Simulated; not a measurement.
A set of 12 reactions (ligand exchange), with CCSD(T)/CBS values in kJ/mol:

```tsv
reaction	ΔE
`C[CH2][In]([NH2])[CH](C)C` + HCl → `C[CH2][In]([Cl])[CH](C)C` + NH₃	-129.5
`N#C[SiH2]P` + HCl → `N#C[SiH2]Cl` + PH₃	-66.8
`B[Se][CH2][AlH][SH]` + `[SiH3]S` → `[SiH3][S][AlH][SH]` + `B[Se]C`	-104.1
`[SiH3]O[SiH](S)Cl` + NH₃ → `N[SiH](Cl)O[SiH3]` + H₂S	-6.9
`[OH][K]` + `CNC` → `C[N](C)[K]` + H₂O	88.8
`N[SiH](N)F` + `OCF` → `N[SiH](F)OCF` + NH₃	-37.6
`Cl[SiH]1CC1` + HBr → `Br[SiH]1CC1` + HCl	-1.1
`BC=C=C=S` + `CB(N)N` → `BNB(C)N` + `C=C=C=S`	-112.0
`N[SiH](Cl)O[SiH3]` + CH₃OH → `CO[SiH](Cl)O[SiH3]` + NH₃	-49.5
`[CH3][AlH][CH2][SiH2]F` + `[SiH3]S` → `[CH3][AlH][S][SiH3]` + `C[SiH2]F`	-116.2
`BBCl` + H₂Te → `ClB[TeH]` + BH₃	-71.9
`BS[CH2][GeH3]` + `[NH2][GeH3]` → `[GeH3][NH][GeH3]` + `BSC`	-21.3
```

Program: an electronic-structure code. Geometries: PBE0-D4/def2-TZVP. ΔE: electronic, gas phase. CCSD(T)/CBS adds triple-zeta CCSD(T) − MP2 to the extrapolated MP2 energy (def2 sets, frozen cores). This one scheme is used for every species. Functionals use def2-TZVPP. B3LYP here is the variant with VWN-RPA as its local correlation; programs differ in this. def2 core potentials past Kr. For Br, Ge, In, K, Se, Te outer-core shells are correlated without core-valence functions, which leaves a few kJ/mol of doubt a bond. Scalar relativity is left out up to krypton. One conformer a species, not always the lowest.

Q: Give the mean, mean absolute and largest difference (level minus CCSD(T)/CBS, kJ/mol) for: PBE-D4, r2SCAN-D4, PBE0-D4, ωB97X-V, B2PLYP, PBE, PBE0, B3LYP, HF/def2-TZVPP, CCSD/def2-TZVPP, CCSD(T)/def2-TZVPP, HF/def2-QZVPP, MP2/def2-QZVPP, SCS-MP2/def2-QZVPP. (An estimate is asked.)

A: the program gave:
```
             level  mean  mean absolute  largest
            PBE-D4   3.0            5.3     10.5
         r2SCAN-D4  -0.3            2.6     -8.9
           PBE0-D4   1.5            4.0      8.1
           ωB97X-V   0.9            2.8     11.8
            B2PLYP  -1.0            2.8     -5.8
               PBE   3.5            5.1     10.9
              PBE0   2.0            4.1     10.5
             B3LYP   0.4            4.8     13.7
     HF/def2-TZVPP  -5.1           10.7    -20.6
   CCSD/def2-TZVPP  -0.5            2.6      6.7
CCSD(T)/def2-TZVPP  -0.6            2.3     -8.9
     HF/def2-QZVPP  -5.0           11.0    -19.9
    MP2/def2-QZVPP  -1.9            2.4    -12.1
SCS-MP2/def2-QZVPP  -1.7            2.7     -6.8
```

The largest T1 diagnostic in the set is 0.019, for `C=C=C=S` (customary mark 0.02).

CCSD(T)/CBS is a level of theory with its own doubt, and the functionals carry their triple-zeta basis error, so these figures describe this set and don't rank the functionals.

Wall-clock times of runs on species here (2 to 21 atoms): PBE-D4/def2-TZVPP single point (41 runs), 0.2 to 18 s each on 2 to 4 threads, plus one NVIDIA H100 GPU for 4 of the runs; wB97X-V/def2-TZVPP single point (41 runs), 0.45 to 22 s each on 2 to 4 threads, plus one NVIDIA H100 GPU for 4 of the runs; PBE0-D4/def2-TZVP relaxation (41 runs), 0.6 s to 4.2 min each on 2 to 4 threads, plus one NVIDIA H100 GPU for 4 of the runs; PBE0-D4/def2-TZVP vibrational analysis (31 runs), 0.8 s to 3.4 min each on 2 to 4 threads, plus one NVIDIA H100 GPU for one of the runs. They ran on various AMD EPYC, Arm Neoverse and Intel Xeon processors (where recorded). Some hosts and some GPUs were shared, so the times are rough. The program was a development build.
